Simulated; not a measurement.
All-electron atom: C in 1s1.75 2s2 2p2 3s0.25 (fractional occupations, a model configuration).

Calculated with a radial shooting solver on a logarithmic mesh with Libxc functionals: scalar-relativistic Kohn-Sham, BLYP, spin-unpolarised, spherical densities, point nucleus.

Energy parts (eV):
total: -958.987
kinetic: 956.748
electron-nucleus: -2229.670
Hartree: 442.842
exchange-correlation: -128.908

Orbitals (lengths in bohr, moments of r in powers of bohr):
\begin{tabular}{lrrrr}
orbital & occ. & eigenvalue (eV) & <1/r> & <r^2> \\ \hline
1s & 1.75 & -288.1073 & 5.712 & 0.09649 \\
2s & 2 & -16.0698 & 0.9669 & 2.738 \\
2p & 2 & -7.5226 & 0.8416 & 3.457 \\
3s & 0.25 & -0.9148 & 0.1767 & 66.83 \\
\end{tabular}

The highest occupied level is 3s at -0.915 eV. The density falls to 0.001 e/bohr^3 at r = 3.58 bohr. Summed over all electrons, <r^2> = 29.27 bohr^2, which gives a Langevin (diamagnetic) susceptibility term of -23.2 x 10^-6 cm^3/mol.

The run behind this needed 0.04 s on one thread (processor not recorded).
